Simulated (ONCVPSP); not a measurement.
## Pseudopotential generation for arsenic: ONCV, PBEsol, scalar-relativistic.

- Element: As (Z = 33)
- Generator: ONCVPSP 4.0.1
- Type: optimised norm-conserving Vanderbilt (ONCV)
- Functional: PBEsol
- Relativity: scalar-relativistic
- Frozen core: [Ar]
- Valence charge: 15
- Reference configuration: 3d10 4s2 4p3
- Partial waves: 4s: rc 1.15 bohr, ncon 5, nbas 9, qcut 6.1 1/bohr, local; 4p: rc 1.45 bohr, ncon 4, nbas 6, qcut 6.1 1/bohr, 3 projectors, debl 1.1 Ha; 3d: rc 1.15 bohr, ncon 3, nbas 7, qcut 12.5 1/bohr, 2 projectors, debl 0.4 Ha
- Local potential: the s channel
- Core correction: Teter function fitted to the true core (icmod 2), fcfact 0.4

All-electron outer shells of the reference configuration (PBEsol, scalar-relativistic, ld1.x):

```
shell  level (eV)  outermost node (bohr)  outermost maximum (bohr)
   3s     -189.91                   0.25                      0.52
   3p     -133.47                   0.22                      0.52
   3d      -40.64                      –                      0.47
   4s      -14.50                   0.73                      1.61
   4p       -5.20                   0.78                      1.97
```

(1) Does this generation succeed?

Answers

(1) No. ONCVPSP 4.0.1 stopped with "optimize: ERROR ps0norm > uunorm, code will stop": the continuity conditions at rc already need more norm inside rc than the all-electron wave has, so norm conservation cannot be met. It happened in the s channel.

Run time: the ONCVPSP run behind this lasted 0.37 s of wall time on one thread (processor not recorded).
